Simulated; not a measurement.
Reactions of ClFH3InOSi, SMILES `[F][In]([Cl])[O][SiH3]`.

Isolated molecules relaxed with PBE0-D4/def2-TZVP; ΔE leaves out vibrations. CBS: MP2 limit from def2 TZ/QZ plus the TZ coupled-cluster correction, frozen cores. This one scheme is used for every species. def2 core potentials past Kr. For In outer-core shells are correlated without core-valence functions, which leaves a few kJ/mol of doubt a bond. Each species was taken in one conformer, which may not be the lowest.

| reaction | MP2/CBS(def2) (kJ/mol) | CCSD(T)/CBS(def2) (kJ/mol) |
| --- | --- | --- |
| `[F][In]([Cl])[O][SiH3]` + `[SiH3]N[SiH3]` → `[F][In]([Cl])[N]([SiH3])[SiH3]` + silanol | 0 | 4 |
| `[F][In]([Cl])[O][SiH3]` + CH₄ → `[CH3][In]([F])[O][SiH3]` + HCl | 104 | 104 |
| `[F][In]([Cl])[O][SiH3]` + CH₃OH → `C[O][In]([F])[Cl]` + silanol | 19 | 19 |
| `[F][In]([Cl])[O][SiH3]` + H–F → `[F][In]([F])[O][SiH3]` + HCl | 72 | 68 |
| `[F][In]([Cl])[O][SiH3]` + NH₃ → `[NH2][In]([Cl])[O][SiH3]` + H–F | 23 | 28 |
| `[F][In]([Cl])[O][SiH3]` + `C#N` → `N#[C][In]([F])[Cl]` + silanol | 16 | 15 |
| `[F][In]([Cl])[O][SiH3]` + `[OH][InH][SH]` → `[F][InH][Cl]` + `[OH][In]([SH])[O][SiH3]` | -19 | -19 |
| `[F][In]([Cl])[O][SiH3]` + H₂S → `[SiH3][O][In]([SH])[Cl]` + H–F | -58 | -50 |
| `[F][In]([Cl])[O][SiH3]` + acetone → `CC(=O)[SiH3]` + `C[O][In]([F])[Cl]` | 223 | 214 |
| `[F][In]([Cl])[O][SiH3]` + HCl → `[SiH3][O][In]([Cl])[Cl]` + H–F | -70 | -65 |

Largest T1 diagnostic: 0.017, for `[F][In]([F])[O][SiH3]`.

Wall-clock times of runs on species here (2 to 12 atoms): PBE0-D4/def2-TZVP relaxation (23 runs), 0.6 s to 1.8 min each on 2 to 4 threads, plus one NVIDIA H100 GPU for 3 of the runs; PBE0-D4/def2-TZVP vibrational analysis (21 runs), 1.2 s to 3.9 min each on 2 to 4 threads, plus one NVIDIA H100 GPU for 2 of the runs. They ran on various AMD EPYC, Arm Neoverse and Intel Xeon processors (where recorded). Some hosts and some GPUs were shared, and the program was a development build.
